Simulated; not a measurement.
Correlation energies from several functionals, in hartree. Species: Tc+ [Kr] 4d5 5s1; Xe [Xe]; Re+ [Xe] 4f14 5d5 6s1. Calculated with a radial shooting solver on a logarithmic mesh with Libxc functionals: non-relativistic Kohn-Sham, LDA (Slater exchange, Perdew-Wang correlation), spin-polarised, spherical densities, point nucleus. Every spin shell is full or empty, so the densities are truly spherical. Functionals are evaluated on that one density, not self-consistently.

| functional | Tc+ | Xe | Re+ |
|---|---|---|---|
| PW92 | -3.8805 | -5.1782 | -7.6094 |
| VWN5 | -3.8985 | -5.2002 | -7.6417 |
| Wigner | -2.0916 | -2.8817 | -3.8555 |
| Chachiyo | -3.8233 | -5.1109 | -7.5212 |
| PBE | -2.1161 | -2.9155 | -4.4445 |
| LYP | -2.0319 | -2.7462 | -3.9434 |
| PW91 | -2.2940 | -3.1463 | -4.7746 |
| OP (B88) | -1.9625 | -2.6667 | -3.8564 |
| revTPSS | -2.1406 | -2.9530 | -4.4738 |
| r2SCAN | -2.1356 | -2.9265 | -4.5121 |
| Tao-Mo | -2.0337 | -2.8172 | -4.3396 |

Run times: 3 timed runs behind this needed 0.21 to 0.31 s of wall time each, on one thread (processor not recorded).
